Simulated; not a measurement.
```yaml
crystal:
  periodic: [false, false, false]
  atoms:
    - {symbol: Cu, position_ang: [-0.018458, 0.068563, -2.162762]}
    - {symbol: C, position_ang: [-0.038748, 0.087289, -0.358568]}
    - {symbol: N, position_ang: [-0.044857, 0.084444, 0.809600]}
    - {symbol: C, position_ang: [-0.053475, 0.084448, 2.214175]}
    - {symbol: H, position_ang: [-0.568885, 0.981905, 2.586617]}
    - {symbol: H, position_ang: [0.977284, 0.080427, 2.598162]}
    - {symbol: H, position_ang: [-0.576785, -0.807771, 2.588289]}
    - {symbol: O, position_ang: [-0.024829, 0.106408, -3.939206]}
    - {symbol: H, position_ang: [0.348754, -0.685712, -4.336307]}
basis:
  gaussian: {orbitals: def2-SVP}
total_charge: 1
magnetization: {spin_polarized: true, initial_magnetization: 1}
hamiltonian: {xc: {name: wB97}}
scf: {lower_state_search: full}
```

```sh
$ dft run in.yaml --threads 4 --pin off --events-out ev --progress --plain --max-ram 3916MiB
```

It prints (some lines left out):

```
Functional definition: wB97
1247 factors; their error is unknown
321 factors; integrals over basis functions are off by at most 1.7e-5 eV
mean field evaluation 1: about -50277.2789 eV, gradient 7.0e1 eV
mean field evaluation 2: about -49459.0725 eV, gradient 4.1e2 eV
mean field evaluation 4: about -50294.0028 eV, gradient 4.9e1 eV
mean field evaluation 8: about -50300.8472 eV, gradient 7.7e-1 eV
mean field evaluation 16: about -50300.8087 eV, gradient 1.6e-2 eV
mean field evaluation 32: about -50300.8088 eV, gradient 2.0e-4 eV
mean field evaluation 64: about -50183.5493 eV, gradient 1.1e2 eV
mean field evaluation 96: about -50244.8160 eV, gradient 5.8e1 eV
mean field evaluation 128: about -50300.8088 eV, gradient 4.4e-3 eV
mean field evaluation 160: about -50300.8086 eV, gradient 2.9e-2 eV
mean field evaluation 192: about -50258.6426 eV, gradient 9.2e1 eV
mean field evaluation 224: about -50300.8088 eV, gradient 1.4e-3 eV
mean field evaluation 256: about -50300.8600 eV, gradient 4.0e-1 eV
mean field evaluation 288: about -50300.5906 eV, gradient 2.9e0 eV
mean field evaluation 320: about -50300.8088 eV, gradient 3.5e-4 eV
mean field evaluation 352: about -50300.8518 eV, gradient 1.5e-1 eV
mean field -50300.80875998 eV, -1848.5206268166 hartree, gradient 1.6e-5 eV, S^2 0.756257; 12 other end points of the search recorded, 0 dependent functions left out
reference -50300.80874400 eV, -1848.5206262294 hartree; 30, 29 occupied and 77, 78 virtual orbitals, 1247 factors
Total energy: -50300.80874400 eV, -1848.5206262294 hartree
```

It took 49 s on 4 threads of Arm Neoverse V1 on a shared host.
